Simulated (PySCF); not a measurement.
Ionisation energy of U⁵¹⁺ by level of theory

U⁵¹⁺ [Kr] 4d5 [4d3/2^4 4d5/2^1, M_J = 5/2] → U⁵²⁺ [Kr] 4d4 [4d3/2^4, M_J = 0], as a difference of total energies. All numbers are calculated (PySCF 2.14, the two-component X2C-1e Hamiltonian, in an even-tempered Gaussian basis (16 s from 7.7 bohr⁻², ratio 2.8; 14 p from 10 bohr⁻², ratio 2.8; 9 d from 10 bohr⁻², ratio 2.8; 3 f from 39 bohr⁻², ratio 3)). Correlated levels: [Ar] 3d10 frozen; the 90 highest virtual spinors dropped. "Screened" scales the spin-orbit matrix elements by Boettger's factors to mimic the two-electron term; Breit and QED terms are absent.

```csv
method,ionisation energy (eV)
GHF (spin-free),2975.9
GMP2 (spin-free),2975.7
GHF (screened spin-orbit),2938.0
GMP2 (screened spin-orbit),2937.8
```

Breit and QED terms and the two-electron picture change are absent.

The spin-free rows relax to the high-spin LS determinant and lack the spin-orbit shift.

The labels give the starting determinants; with spin-orbit coupling the two ends relaxed to ⟨J²⟩ = 8.75, ⟨L²⟩ = 7.08, ⟨S²⟩ = 2.78 and ⟨J²⟩ = 0.00, ⟨L²⟩ = 2.62, ⟨S²⟩ = 2.62.

For comparison: 2938 ± 4 eV (theoretical estimate listed by NIST; NIST Atomic Spectra Database, ionization energies).
